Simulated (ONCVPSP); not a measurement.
# How hard is this zinc (Zn) ONCV potential?

- Element: Zn (Z = 30)
- Generator: ONCVPSP 4.0.1
- Type: optimised norm-conserving Vanderbilt (ONCV)
- Functional: PBE
- Relativity: scalar-relativistic
- Frozen core: [Ne]
- Valence charge: 20
- Reference configuration: 3s2 3p6 3d9 (charge +3)
- Partial waves: 3s: rc 0.70 bohr, ncon 4, nbas 9, qcut 8.5 1/bohr, 1 projector; 3p: rc 0.95 bohr, ncon 4, nbas 8, qcut 12.1 1/bohr, 2 projectors, debl 3.8 Ha; 3d: rc 0.70 bohr, ncon 4, nbas 9, qcut 25.3 1/bohr, local
- Local potential: the d channel
- Core correction: Teter function, fcfact 2.25, rcfact 1.55

In the p channel the program set the typed energies aside and used -4.596, 0.250 Ha.

Question: For each optimised wave give the share of its norm inside rc, the residual kinetic energy above qcut (Ha) and the cutoffs (Ha) for errors of 10, 1, 0.1 and 0.01 mHa per electron.

Answer:

```csv
wave,norm inside rc,residual KE,10 mHa,1 mHa,0.1 mHa,0.01 mHa
3s,0.583,7.2e-02,243.4,470.3,584.0,832.4
3p,0.822,7.6e-07,40.0,50.5,58.8,65.8
p projector 2,0.012,4.9e-07,24.9,37.3,47.5,56.0
3d,0.471,3.2e-08,170.0,211.0,243.0,270.6
```

The occupied waves need 470 Ha and 584 Ha for 1 and 0.1 mHa. Note: ghosts flagged at negative energy: s at -208.7 eV; no localised positive-energy state flagged. A true bound ghost makes a file unfit for plane-wave use. 3 of 4 tests not solved or not reliable.

Time and hardware: the ONCVPSP run behind this took 3.9 s of wall time on one thread (processor not recorded).
